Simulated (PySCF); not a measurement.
# GaAs2H5S

GaAs2H5S is a small molecule, neutral, singlet. The structure, one conformer, was relaxed in the gas phase by PBE0-D3(BJ)/def2-SVP. No frequency run checks that it is a minimum.

SMILES: [SH][Ga]([AsH2])[AsH2]

| atom | x (Å) | y (Å) | z (Å) |
| --- | --- | --- | --- |
| As1 | 0.810 | 0.834 | -1.950 |
| Ga2 | -0.405 | -0.152 | -0.098 |
| As3 | 0.052 | -2.317 | 0.883 |
| S4 | -2.270 | 0.829 | 0.594 |
| H5 | 0.798 | 2.202 | -1.275 |
| H6 | 2.153 | 0.462 | -1.332 |
| H7 | -0.419 | -1.844 | 2.253 |
| H8 | 1.500 | -1.922 | 1.160 |
| H9 | -2.176 | 1.886 | -0.243 |

Shieldings: GIAO PBE0/pcSseg-2. Shifts are against computed references at the same level: H TMS (σ 31.24 ppm). Core levels by delta-SCF with SCAN, pcX-2 on the ionised atom and pcseg-1 elsewhere, spin-free X2C (2p3/2 is the spin-free 2p value less a third of a first-order spin-orbit splitting); from the vacuum level, for chosen atoms.

Q: Give the shieldings and core levels atom by atom.

A: 
```csv
atoms,bonded to,σ (ppm),δ (ppm),core level (eV)
As1,1 Ga + 2 H,1865.6,-,-
Ga2,2 As + 1 S,1031.0,-,-
As3,1 Ga + 2 H,1877.4,-,-
S4,1 Ga + 1 H,546.6,-,2p3/2 168.74
H5,1 As,29.00,2.24,-
H6,1 As,28.95,2.29,-
H7,1 As,28.83,2.41,-
H8,1 As,29.16,2.08,-
H9,1 S,28.96,2.28,-
```

Values are those of this one static structure; atoms that internal rotation interchanges would show their mean in an NMR spectrum.

Q: By CAM-B3LYP/def2-SVPD (TDDFT singlets, Tamm-Dancoff triplets, ionisation by delta-SCF), where does absorption start, and what does vertical ionisation take?

A: The lowest singlet lies at 4.61 eV (f 0.042), the strongest of the first 6 at 5.54 eV (f 0.331), the lowest triplet at 3.98 eV; vertical ionisation takes 8.89 eV.

Shieldings and excitations lack spin-orbit coupling, which matters at and next to atoms heavier than Zn.

Time and hardware: 3 timed runs behind this (inputs of 9 atoms) needed 7.5 s to 3.3 min of wall time each, on one thread of Arm Neoverse V1. Of these: PBE0/pcSseg-2 NMR shielding, 85 s; TDDFT CAM-B3LYP/def2-SVPD, 3.3 min. Each time covers all that its run computed. The hosts were shared, so the times are rough.
